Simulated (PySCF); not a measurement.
Isomers of C2H8OSi, mass 76.034 u with the commonest isotopes. Computed with PBE0-D3(BJ)/def2-SVP geometry optimisation, gas phase in PySCF 2.14.0. One conformer each, none proved a minimum here; rigid rotors.

**Question.** Order these by dipole moment, largest first.
A. `[CH3:1][O:2][CH2:3][SiH3:4]` with C1–O2–C3–Si4 179°
B. `[CH3:1][CH2:2][SiH2:3][OH:4]` with C1–C2–Si3–O4 177°, C2–Si3–O4–H 60°
C. `[CH3:1][CH2:2][O:3][SiH3:4]` with C1–C2–O3–Si4 180°
D. `[CH3:1][O:2][SiH2:3][CH3:4]` with C1–O2–Si3–C4 180°

**Answer.** B (1.85 D), A (1.57 D), C (1.05 D), D (0.32 D).

**Question.** Order these by rotational constant B, smallest first.
A. `[OH:1][CH2:2][CH2:3][SiH3:4]` with H–O1–C2–C3 -61°, O1–C2–C3–Si4 -46°
B. `[CH3:1][CH2:2][SiH2:3][OH:4]` with C1–C2–Si3–O4 177°, C2–Si3–O4–H 60°
C. `[CH3:1][SiH:2]([CH3:3])[OH:4]` with C1–Si2–O4–H 64° (dimethylsilanol)
D. `[CH3:1][O:2][CH2:3][SiH3:4]` with C1–O2–C3–Si4 179°
E. `[CH3:1][CH2:2][O:3][SiH3:4]` with C1–C2–O3–Si4 180°
F. `[CH3:1][O:2][SiH2:3][CH3:4]` with C1–O2–Si3–C4 180°

**Answer.** D (2503 MHz), E (2560 MHz), B (2817 MHz), F (3054 MHz), A (3439 MHz), C (5432 MHz).

**Question.** Order these by rotational constant C, largest first.
A. `[CH3:1][SiH:2]([CH3:3])[OH:4]` with C1–Si2–O4–H 64° (dimethylsilanol)
B. `[CH3:1][CH2:2][O:3][SiH3:4]` with C1–C2–O3–Si4 180°
C. `[CH3:1][CH2:2][SiH2:3][OH:4]` with C1–C2–Si3–O4 177°, C2–Si3–O4–H 60°
D. `[CH3:1][O:2][SiH2:3][CH3:4]` with C1–O2–Si3–C4 180°
E. `[CH3:1][O:2][CH2:3][SiH3:4]` with C1–O2–C3–Si4 179°
F. `[OH:1][CH2:2][CH2:3][SiH3:4]` with H–O1–C2–C3 -61°, O1–C2–C3–Si4 -46°

**Answer.** A (3352 MHz), F (2878 MHz), D (2763 MHz), C (2576 MHz), B (2462 MHz), E (2391 MHz).

| SMILES | point group | Ia (u·Å²) | Ib (u·Å²) | Ic (u·Å²) | κ | μa (D) | μb (D) | μc (D) |
| --- | --- | --- | --- | --- | --- | --- | --- | --- |
| CCO[SiH3] | Cs | 20.13 | 197.43 | 205.25 | -0.99 | 0.48 | 0.93 | 0.00 |
| CC[SiH2]O | – | 30.06 | 179.42 | 196.22 | -0.97 | 0.90 | 1.18 | 1.11 |
| OCC[SiH3] | C1 | 47.95 | 146.97 | 175.58 | -0.85 | 0.50 | 1.50 | 1.18 |
| C[SiH](C)O | – | 83.98 | 93.04 | 150.75 | 0.56 | 1.12 | 0.08 | 0.18 |
| COC[SiH3] | Cs | 21.82 | 201.90 | 211.34 | -0.99 | 0.96 | 1.24 | 0.01 |
| CO[SiH2]C | Cs | 29.74 | 165.50 | 182.91 | -0.96 | 0.12 | 0.30 | 0.01 |

Time and hardware: 6 timed runs behind this (PBE0-D3(BJ)/def2-SVP geometry optimisation; inputs of 12 atoms) took 11 to 23 s of wall time each (median 16 s), on one thread (processor not recorded).
